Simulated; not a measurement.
Correlation energies of C4H11FO3Si2, SMILES `C=C[Si@@H](OC)O[Si@H](F)OC` by basis set

```xyz
21

C    -0.5488    0.1440   -2.8776
C    -0.8887   -0.8703   -2.0862
Si   -1.3364   -0.6527   -0.3105
O    -0.3769   -1.6662    0.5451
C    -0.4815   -1.8358    1.9418
O    -1.1039    0.9049    0.1403
Si   -0.0618    2.0471    0.6089
F     0.2909    2.9053   -0.6891
O     1.2978    1.4494    1.2474
C     2.2667    0.6533    0.5898
H    -0.2904   -0.0027   -3.9227
H    -0.5114    1.1673   -2.5155
H    -0.9088   -1.8737   -2.5085
H    -2.7560   -0.9605   -0.0053
H     0.0067   -1.0115    2.4718
H     0.0141   -2.7690    2.2140
H    -1.5274   -1.8910    2.2657
H    -0.6761    2.9275    1.6075
H     1.8610   -0.3316    0.3430
H     3.1129    0.5293    1.2663
H     2.6178    1.1370   -0.3261
```

Total charge 0; spin multiplicity 1. The structure was optimised at the PBE0-D4/def2-TZVP level. It is one conformer, not always the lowest. Frozen core, restricted reference. CBS rows extrapolate triple and quadruple zeta; past MP2 they add the triple-zeta difference.

| basis | HF (Eh) | MP2 corr. |
| --- | --- | --- |
| def2-SVP | -1059.44584 | -1.45806 |
| def2-TZVPP | -1060.26221 | -1.85022 |
| def2-QZVPP | -1060.30492 | -1.99387 |

(1) Estimate the CCSD correlation energy and the (T) correction in each basis where they were run (hartree).

## Answers

(1) 
| basis | CCSD corr. | (T) |
| --- | --- | --- |
| def2-SVP | -1.54195 | -0.03964 |
| def2-TZVPP | -1.91410 | -0.07189 |
| CBS(def2) | -2.16415 | as TZ |

Wall times of runs on this molecule (21 atoms): PBE0-D4/def2-SVP single point, 13 s; PBE0-D4/def2-QZVPP single point, 17 s; PBE0-D4/def2-TZVPP single point, 19 s; MP2/def2-QZVPP single point, 20 s; PBE0-D4/def2-TZVP relaxation, 1.7 min. They ran on one NVIDIA H100 GPU, with 4 threads (processor not recorded). Some GPUs were shared, so the times are rough. The program was a development build.
